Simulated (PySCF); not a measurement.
Fm(70+) (fermium, charge +70) across methods

[Ar] 3d10 4s2, closed-shell 1S. Computed with PySCF 2.14 in an uncontracted even-tempered set (17 s from 13 bohr⁻², ratio 2.5; 14 p from 17 bohr⁻², ratio 2.5; 7 d from 30 bohr⁻², ratio 2.5; 4 f from 73 bohr⁻², ratio 2.7; 4 g from 110 bohr⁻², ratio 2.7), with the spin-free X2C one-electron Hamiltonian (Gaussian nucleus).

```json
{"method": "M06-L", "E (hartree)": "-30157.62", "mean ε 3p (eV)": "-10135.3", "mean ε 3d (eV)": "-8995.5", "mean ε 4s (eV)": "-5724.0", "Σ⟨r²⟩ (bohr²)": "0.4996", "⟨S²⟩": "0.000"}
{"method": "LDA", "E (hartree)": "-30139.59", "mean ε 3p (eV)": "-10107.1", "mean ε 3d (eV)": "-8981.5", "mean ε 4s (eV)": "-5726.8", "Σ⟨r²⟩ (bohr²)": "0.4999", "⟨S²⟩": "0.000"}
{"method": "PBE0", "E (hartree)": "-30159.23", "mean ε 3p (eV)": "-10146.1", "mean ε 3d (eV)": "-9009.5", "mean ε 4s (eV)": "-5735.0", "Σ⟨r²⟩ (bohr²)": "0.4996", "⟨S²⟩": "0.000"}
{"method": "PBE", "E (hartree)": "-30160.38", "mean ε 3p (eV)": "-10110.4", "mean ε 3d (eV)": "-8982.6", "mean ε 4s (eV)": "-5727.4", "Σ⟨r²⟩ (bohr²)": "0.4996", "⟨S²⟩": "0.000"}
{"method": "r2SCAN", "E (hartree)": "-30159.16", "mean ε 3p (eV)": "-10131.5", "mean ε 3d (eV)": "-8993.4", "mean ε 4s (eV)": "-5724.5", "Σ⟨r²⟩ (bohr²)": "0.4998", "⟨S²⟩": "0.000"}
{"method": "UHF", "E (hartree)": "-30154.08448", "mean ε 3p (eV)": "-10250.8", "mean ε 3d (eV)": "-9087.7", "mean ε 4s (eV)": "-5756.5", "Σ⟨r²⟩ (bohr²)": "0.4998", "⟨S²⟩": "0.000"}
```

Estimate the same row for PW91.

E (hartree) = -30162.20; mean ε 3p (eV) = -10111.1; mean ε 3d (eV) = -8983.3; mean ε 4s (eV) = -5728.2; Σ⟨r²⟩ (bohr²) = 0.4995; ⟨S²⟩ = 0.000.

Spin-orbit coupling, which splits the p, d and f shells strongly at this Z, is absent.
